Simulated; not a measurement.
Values are calculated unless marked as measured or tabulated.
Species: Lv. Configuration: [Rn] 5f14 6d10 7p4 7d2 (a chosen configuration; the ground configuration is not known). Code: a radial shooting solver on a logarithmic mesh with Libxc functionals. Model: Dirac Kohn-Sham, PBE, spin-unpolarised, spherical densities, finite nucleus; open shells fill j = l - 1/2 first; Fermi nuclear charge, rms radius 6.12 fm (estimated from 0.836 A^(1/3) + 0.57 fm).

Normalised radial functions P(r) = r R(r) (large component), r in bohr:

```
   r/bohr * 5f7/2 (the largest magnitude, 1.31, reaches the edge; | marks zero)
0.0006111                             *
  0.00102                             *
 0.001702                             *
 0.002862                             *
 0.004776                             *
 0.007969                             *
   0.0134                             *
  0.02237                             *
  0.03732                             |*
  0.06227                             |   *
   0.1047                             |           *
   0.1748                             |                *
   0.2916                            *|
   0.4906  *                          |
   0.8186        *                    |
    1.366                        *    |
    2.279                             *
    3.834                             *
    6.397                             *
    10.67                             *
    17.95                             *
```

5f7/2: eigenvalue -129.49 eV, 1 radial node at r = 0.287 bohr, <r> = 0.649 bohr, 90 % of the charge inside 0.969 bohr.

The run behind this needed 0.25 s (wall time) on one thread (processor not recorded).
